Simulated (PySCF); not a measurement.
**Electron correlation in Th(2+) (thorium, charge +2)**

[Rn] 6d1 7s1, high-spin 3D determinant (an excited configuration). Calculation: PySCF 2.14, in cc-pVDZ-X2C; the spin-free X2C one-electron Hamiltonian (Gaussian nucleus). Frozen: [Xe] 4f14 5d10; 10 electrons correlated.

```json
{"level": "CCSD", "correlation energy (mhartree)": "-199.05"}
{"level": "(T)", "correlation energy (mhartree)": "-6.03"}
{"level": "CCSD(T)", "correlation energy (mhartree)": "-205.08"}
```

Diagnostics: T1 = 0.019, D1 = 0.0802, largest double amplitude 0.042.

Spin-orbit coupling, absent here, splits the open shell strongly.

Cost of the coupled-cluster step: of the order of 16 core-seconds, for 10 correlated electrons.

Iterations:

```
CC2 = 0
CCSD nocc = (np.int64(6), np.int64(4)), nmo = (61, 61)
frozen orbitals [[0, 1, 2, 3, 4, 5, 6, 7, 8, 9, 10, 11, 12, 13, 14, 15, 16, 17, 18, 19, 20, 21, 22, 23, 24, 25, 26, 27, 28, 29, 30, 31, 32, 33, 34, 35, 36, 37, 38], [0, 1, 2, 3, 4, 5, 6, 7, 8, 9, 10, 11, 12, 13, 14, 15, 16, 17, 18, 19, 20, 21, 22, 23, 24, 25, 26, 27, 28, 29, 30, 31, 32, 33, 34, 35, 36, 37, 38]]
max_cycle = 100
direct = 0
conv_tol = 1e-08
conv_tol_normt = 1e-06
diis_space = 8
diis_start_cycle = 0
Init t2, MP2 energy = -0.179591396567963
Init E_corr(UCCSD) = -0.179591396568759
cycle = 1  E_corr(UCCSD) = -0.193605725309841  dE = -0.0140143287  norm(t1,t2) = 0.0440489
cycle = 2  E_corr(UCCSD) = -0.197498849988053  dE = -0.00389312468  norm(t1,t2) = 0.0166672
cycle = 3  E_corr(UCCSD) = -0.199243302610546  dE = -0.00174445262  norm(t1,t2) = 0.00965823
cycle = 4  E_corr(UCCSD) = -0.19917664910093  dE = 6.66535096e-05  norm(t1,t2) = 0.0068818
cycle = 5  E_corr(UCCSD) = -0.199182793229263  dE = -6.14412833e-06  norm(t1,t2) = 0.00706268
cycle = 6  E_corr(UCCSD) = -0.198970669246151  dE = 0.000212123983  norm(t1,t2) = 0.00643196
cycle = 7  E_corr(UCCSD) = -0.199079569058419  dE = -0.000108899812  norm(t1,t2) = 0.00305307
cycle = 8  E_corr(UCCSD) = -0.199053659785383  dE = 2.5909273e-05  norm(t1,t2) = 0.000517868
cycle = 9  E_corr(UCCSD) = -0.199049776855132  dE = 3.88293025e-06  norm(t1,t2) = 9.81127e-05
cycle = 10  E_corr(UCCSD) = -0.199049909755821  dE = -1.32900689e-07  norm(t1,t2) = 3.54734e-05
cycle = 11  E_corr(UCCSD) = -0.199049664390122  dE = 2.45365699e-07  norm(t1,t2) = 1.61771e-05
cycle = 12  E_corr(UCCSD) = -0.199049963842293  dE = -2.99452171e-07  norm(t1,t2) = 6.27063e-06
cycle = 13  E_corr(UCCSD) = -0.199050016185628  dE = -5.23433351e-08  norm(t1,t2) = 1.48415e-06
cycle = 14  E_corr(UCCSD) = -0.19905001546841  dE = 7.17218368e-10  norm(t1,t2) = 2.97461e-07
UCCSD converged
E(UCCSD) = -26444.4361417533  E_corr = -0.1990500154684099
UCCSD(T) correction = -0.00603310157979354
```
